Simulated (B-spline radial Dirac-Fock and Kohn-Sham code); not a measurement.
How the binding energies of Cf⁷⁰⁺ add up

System: the Cf⁷⁰⁺ ion in the configuration [Ar] 3d10; nuclear rms radius 5.8435 fm (A = 251).

Input file task.json (cfg lists n, l and occupation; rrms is the nuclear radius in fm):

```json
{"items": [{
  "Z": 98,
  "q": 70,
  "cfg": [[1, 0, 2], [2, 0, 2], [2, 1, 6], [3, 0, 2], [3, 1, 6], [3, 2, 10]],
  "A": 251,
  "rrms": 5.8435,
  "do": ["binding"]
}]}
```

Command: `python xray_run.py task.json out`

These are calculated numbers from a B-spline atomic structure program; the model is Dirac-Fock ΔSCF + Breit + QED. The model has no electron correlation. Energies are counted from the vacuum level.

All terms are in eV, carry their sign (relaxation lowers the binding energy) and add up to the binding energy; ⟨r⟩ is the mean radius of the orbital in the initial state.

```
subshell  −ε (Koopmans)  relaxation    Breit  self-energy  vacuum polarisation  binding energy  ⟨r⟩ (bohr)
      1s       140811.8      -60.99  -594.92      -444.55               122.28        139833.6       0.012
      2s        30931.3      -21.27   -78.01       -76.78                20.57         30775.8       0.051
   2p1/2        30057.0      -26.57  -128.78        -9.76                 3.15         29895.1       0.041
   2p3/2        24751.7      -20.34   -65.52        -7.61                -0.49         24657.7       0.052
      3s        11266.7       -3.31   -18.17       -19.03                 5.11         11231.3       0.131
   3p1/2        10882.4       -4.19   -29.36        -3.17                 0.91         10846.5       0.122
   3p3/2         9567.1       -2.88   -14.53        -2.44                -0.12          9547.1       0.140
   3d3/2         8998.7       -4.39   -13.59         0.73                -0.15          8981.3       0.120
   3d5/2         8739.0       -3.79    -9.45         0.10                -0.13          8725.8       0.125
```

For the deepest level, K (1s), the Breit terms make up -0.425 % of the binding energy, QED -0.230 % and orbital relaxation -0.044 %.

Spin-orbit splittings: 2p 5237.3 eV, 3p 1299.4 eV, 3d 255.5 eV.

Going to the tabulated ground configuration of the next ion removes an electron from M5 (3d5/2), computed at 8725.8 eV. NIST lists 8730 ± 60 eV as the ionisation energy of this species (theoretical), +4.23 eV from the computed value, within the stated uncertainty.
